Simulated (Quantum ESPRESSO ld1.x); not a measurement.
The numbers below are computed, except where a source is named.
Cf78+, 20 electrons, occupied as [Ar] 3d2 (the NIST ground configuration). Level of theory: Dirac Kohn-Sham, PBE, spin-unpolarised, spherical densities, point nucleus; open shells are shared between the two j in proportion to 2j + 1 (ld1.x of Quantum ESPRESSO 7.5).

Unscreened Slater integrals over Kohn-Sham orbitals (hartree). Large and small components are both included.

integral,value
"F0(3d5/2,3d5/2)",7.5329
"F2(3d5/2,3d5/2)",3.9153
"F4(3d5/2,3d5/2)",2.5382
"F0(3d5/2,3d3/2)",7.6868
"F2(3d5/2,3d3/2)",3.9573
"G2(3d5/2,3d3/2)",3.8082
"G4(3d5/2,3d3/2)",2.4665
"F0(3d5/2,3p3/2)",6.9621
"F2(3d5/2,3p3/2)",3.3032
"G1(3d5/2,3p3/2)",3.3716
"G3(3d5/2,3p3/2)",2.2945
"F0(3d5/2,3p1/2)",7.4902
"G3(3d5/2,3p1/2)",2.6864
"F0(3d5/2,3s1/2)",7.2110
"G2(3d5/2,3s1/2)",2.9792
"F0(3d3/2,3d3/2)",7.8555
"F2(3d3/2,3d3/2)",4.0167
"F0(3d3/2,3p3/2)",7.0837
"F2(3d3/2,3p3/2)",3.2789
"G1(3d3/2,3p3/2)",3.2463
"G3(3d3/2,3p3/2)",2.2067
"F0(3d3/2,3p1/2)",7.6464
"G1(3d3/2,3p1/2)",4.1850
"F0(3d3/2,3s1/2)",7.3442
"G2(3d3/2,3s1/2)",2.9151
"F0(3p3/2,3p3/2)",6.6456
"F2(3p3/2,3p3/2)",3.2691
"F0(3p3/2,3p1/2)",7.0675
"G2(3p3/2,3p1/2)",3.1776
"F0(3p3/2,3s1/2)",6.8364
"G1(3p3/2,3s1/2)",4.3518
"F0(3p1/2,3p1/2)",7.6301
"F0(3p1/2,3s1/2)",7.3141
"G1(3p1/2,3s1/2)",4.4078
"F0(3s1/2,3s1/2)",7.0686

Time and hardware: the calculation behind this needed 1.5 s of wall time on one thread (processor not recorded).
